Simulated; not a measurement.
HfCp2(OH)2 (C10H12HfO2), relaxed as a singlet with RKS PBE-D4/def2-SVP, starting from the GFN2-xTB geometry. Force threshold 0.03 eV/Å.

In the def2 sets Hf takes a core potential; there is no spin–orbit coupling. The relaxation made no stability test and no search for a lower SCF solution.

Start:

| atom | x (Å) | y (Å) | z (Å) |
| --- | --- | --- | --- |
| Hf1 | -0.3714 | -0.3175 | 0.0931 |
| C2 | 1.8690 | -0.2344 | -0.9469 |
| C3 | 1.1894 | -1.3179 | -1.5449 |
| C4 | 1.0054 | -2.3136 | -0.5584 |
| C5 | 1.5696 | -1.8453 | 0.6460 |
| C6 | 2.0935 | -0.5558 | 0.4129 |
| H7 | 2.3003 | 0.6049 | -1.4756 |
| H8 | 0.9741 | -1.4305 | -2.5975 |
| H9 | 0.5995 | -3.3005 | -0.7309 |
| H10 | 1.6879 | -2.4168 | 1.5560 |
| H11 | 2.7146 | 0.0015 | 1.1012 |
| C12 | -1.9227 | 1.5171 | 0.8135 |
| C13 | -1.7777 | 1.6760 | -0.5801 |
| C14 | -0.4297 | 1.9975 | -0.8472 |
| C15 | 0.2562 | 2.0575 | 0.3888 |
| C16 | -0.6643 | 1.7514 | 1.4146 |
| H17 | -2.8502 | 1.3517 | 1.3434 |
| H18 | -2.5786 | 1.6707 | -1.3064 |
| H19 | -0.0403 | 2.3199 | -1.8035 |
| H20 | 1.2551 | 2.4451 | 0.5364 |
| H21 | -0.4805 | 1.8246 | 2.4766 |
| O22 | -1.6788 | -1.1532 | -0.9838 |
| H23 | -2.5589 | -1.0796 | -0.5960 |
| O24 | -1.0159 | -1.1532 | 1.6593 |
| H25 | -1.1457 | -2.0996 | 1.5293 |

| step | energy (eV) | largest force component (eV/Å) | SCF passes |
| --- | --- | --- | --- |
| 1 | -15942.6597 | 2.939 | 24 |
| 2 | -15943.4476 | 0.824 | 25 |
| 3 | -15943.5600 | 0.470 | 27 |
| 4 | -15943.5801 | 0.220 | 21 |
| 5 | -15943.5873 | 0.133 | 21 |
| 6 | -15943.5890 | 0.050 | 21 |
| 7 | -15943.5897 | 0.046 | 21 |
| 8 | -15943.5898 | 0.062 | 22 |
| 9 | -15943.5899 | 0.006 | 22 |

Force components are those of the run's own axes.

End:

```tsv
atom	x (Å)	y (Å)	z (Å)
Hf1	-0.3916	-0.3358	0.0999
C2	1.9125	-0.2600	-1.0136
C3	1.2263	-1.3577	-1.6019
C4	1.0344	-2.3507	-0.5935
C5	1.6099	-1.8665	0.6151
C6	2.1407	-0.5676	0.3649
H7	2.2203	0.6590	-1.5273
H8	0.8728	-1.4224	-2.6377
H9	0.5109	-3.3047	-0.7293
H10	1.6317	-2.3882	1.5797
H11	2.6512	0.0702	1.0973
C12	-1.9492	1.5614	0.8418
C13	-1.7835	1.7233	-0.5626
C14	-0.4195	2.0519	-0.8138
C15	0.2538	2.1174	0.4466
C16	-0.6887	1.8093	1.4658
H17	-2.8711	1.2706	1.3598
H18	-2.5608	1.6028	-1.3271
H19	0.0254	2.2407	-1.7990
H20	1.3105	2.3687	0.5992
H21	-0.4832	1.7397	2.5406
O22	-1.6681	-1.2258	-1.1608
H23	-2.6189	-1.0245	-1.1430
O24	-1.0232	-1.0821	1.8477
H25	-0.9425	-2.0292	2.0512
```

By distances, no bond broke or formed. The bond that changes most is Hf1–O24, from 1.89 to 2.00 Å (atoms count from 1).

No frequencies were taken in this run, so the end may be a saddle point.

It took 17 s on 4 threads of AMD EPYC 9R45 on a shared host.
